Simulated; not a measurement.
Reactions of C$_{4}$H$_{9}$B (`BC(C)=CC`).

Isolated molecules relaxed with PBE0-D4/def2-TZVP; ΔE leaves out vibrations. CBS: MP2 limit from def2 TZ/QZ plus the TZ coupled-cluster correction, frozen cores. This one scheme is used for every species. Double bonds are as drawn, so ΔE can hold a change between cis and trans. Functionals use def2-TZVPP. B3LYP here is the variant with VWN-RPA as its local correlation; programs differ in this. def2 core potentials past Kr. For Br, Ga, Ge, In outer-core shells are correlated without core-valence functions, which leaves a few kJ/mol of doubt a bond. Scalar relativity is left out up to krypton. Each species was taken in one conformer, which may not be the lowest.

```csv
reaction,B3LYP-D4 (kcal/mol),B2PLYP (kcal/mol),ωB97M-V (kcal/mol),PBE0-D4 (kcal/mol),CCSD(T)/CBS(def2) (kcal/mol)
`B/C(C)=C/C` + H₂ → `B/C=C/C` + CH₄,-17.2,-18.4,-16.7,-16.5,-16.3
`B/C(C)=C/C` + `[F][Ga]([F])[SH]` → `C[S][Ga]([F])[F]` + `BC(=C)C`,6.0,6.2,6.7,6.9,5.9
`B/C(C)=C/C` + `SS` → `CSS` + `B/C=C/C`,-1.6,-1.8,-0.9,-1.2,-1.0
`B/C(C)=C/C` + `[F][GeH]` → `[CH3][Ge][F]` + `B/C=C/C`,-11.7,-12.7,-11.7,-11.5,-12.6
`B/C(C)=C/C` + `C[O][In]([OH])[SH]` → `C[O][In]([SH])[O]C` + `BC(=C)C`,16.6,17.2,17.9,18.4,17.7
`B/C(C)=C/C` + HBr → `C/C=C(\C)Br` + BH₃,18.3,17.9,18.6,18.9,17.6
`B/C(C)=C/C` + H₂ → `BC(=C)C` + CH₄,-13.8,-15.0,-13.5,-12.9,-13.7
```

Largest T1 diagnostic: 0.016, for `C[O][In]([OH])[SH]`.

Wall-clock times of runs on species here: PBE0-D4/def2-TZVP vibrational analysis (13 runs), 0.15 s to 2.4 min each. They ran on 2 to 4 threads of AMD EPYC 7R13 or Arm Neoverse V2 (where recorded), plus one NVIDIA H100 GPU for one of the runs. Some shared hosts and GPUs; development build.
